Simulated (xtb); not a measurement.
The aim was a calculation of C3H9Ga (SMILES [CH3][Ga]([CH3])[CH3]), singlet, at a GFN2-xTB geometry (such geometries of metal compounds can be far from the true shape), atoms displaced at random by about 0.06 Å a coordinate with GFN2-xTB (xtb).

xtb was given this input:
```
$ xtb mol.xyz --gfn 2 --chrg 0 --uhf 0 --opt --cycles 2 --json

# file mol.xyz
13

Ga    -0.00867444     0.03293111    -0.08564160
C     -1.48012101    -1.51350348    -0.17870659
H     -1.60423599    -1.83970645    -1.12753674
H     -2.45796934    -1.06188653     0.27867425
H     -1.24558875    -2.26834091     0.48553887
C     -0.21551826     1.65211840    -1.07757670
H      0.73715864     1.82419393    -1.75829557
H     -0.34585955     2.63971198    -0.43095462
H     -1.11625182     1.74287192    -1.74986720
C      1.67473295    -0.36303668     1.15660079
H      2.25774223     0.70437502     1.26570938
H      2.23350318    -1.20047980     0.93309988
H      1.19529054    -0.50234298     2.28416660
```

The log (banner, timings and long lists left out):

```
largest (>0.10) Wiberg bond orders for each atom

 ---------------------------------------------------------------------------
     #   Z sym  total        # sym  WBO       # sym  WBO       # sym  WBO
 ---------------------------------------------------------------------------
     1  31 Ga   3.238 --     6 C    0.902    10 C    0.898     2 C    0.897
     2   6 C    3.955 --     3 H    0.934     5 H    0.934     4 H    0.932
                             1 Ga   0.897    10 C    0.125     6 C    0.125
     3   1 H    0.997 --     2 C    0.934
     4   1 H    0.997 --     2 C    0.932
     5   1 H    0.997 --     2 C    0.934
     6   6 C    3.956 --     9 H    0.933     8 H    0.932     7 H    0.932
                             1 Ga   0.902     2 C    0.125    10 C    0.124
     7   1 H    0.997 --     6 C    0.932
     8   1 H    0.997 --     6 C    0.932
     9   1 H    0.997 --     6 C    0.933
    10   6 C    3.957 --    11 H    0.935    12 H    0.934    13 H    0.933
                             1 Ga   0.898     2 C    0.125     6 C    0.124
    11   1 H    0.997 --    10 C    0.935
    12   1 H    0.997 --    10 C    0.934
    13   1 H    0.997 --    10 C    0.933
 ---------------------------------------------------------------------------

Topologies differ in total number of bonds
Writing topology from bond orders to xtbtopo.mol

molecular dipole:
                 x           y           z       tot (Debye)
 q only:        0.002       0.026       0.006
   full:       -0.000       0.055       0.015       0.145
molecular quadrupole (traceless):
                xx          xy          yy          xz          yz          zz
 q only:        0.054       0.285       0.224       0.513      -0.500      -0.278
  q+dip:        0.306       0.789       0.614       1.487      -1.373      -0.920
   full:       -0.326      -0.384      -0.369      -0.791       0.627       0.695

optimized geometry written to: xtbopt.xyz

           -------------------------------------------------
          | TOTAL ENERGY              -12.153485249911 Eh   |
          | GRADIENT NORM               0.025458269766 Eh/α |
          | HOMO-LUMO GAP               4.721036301320 eV   |
           -------------------------------------------------

normal termination of xtb
```

**Question.** What went wrong, and how is it mended?

**Answer.** --cycles 2 stops the optimiser early. The run doesn't converge: `*** FAILED TO CONVERGE GEOMETRY OPTIMIZATION IN 2 ITERATIONS ***`. Mend: leave the default.
```diff
-$ xtb mol.xyz --gfn 2 --chrg 0 --uhf 0 --opt --cycles 2 --json
+$ xtb mol.xyz --gfn 2 --chrg 0 --uhf 0 --opt --json
```
The mended run converges to -12.15444 Eh.
